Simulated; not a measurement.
The gradient vanishes at this geometry of [GeH4]+ (point group D2d).

```xyz
5

Ge     0.0001     0.0002     0.0000
H     -0.2768    -0.4795     1.4535
H     -0.2768    -0.4795    -1.4535
H      1.5359    -0.2477     0.0000
H     -0.9824     1.2062     0.0000
```
Charge +1, spin multiplicity 2.

Task: Is this stationary point a minimum or a saddle point for frozen-core MP2/def2-TZVP, unrestricted as run? Give the evidence from the Hessian.

Result: Minimum. Vibrational wavenumbers (cm⁻¹): 656, 790, 896, 950, 951, 1913, 2072, 2565, 2565. Another start of this set ends 1.39 eV lower at this level (a side-on complex of H2 with [GeH2]+; Cs), so the D2d structure is only a local minimum. At this point <S²> of the reference = 0.80.
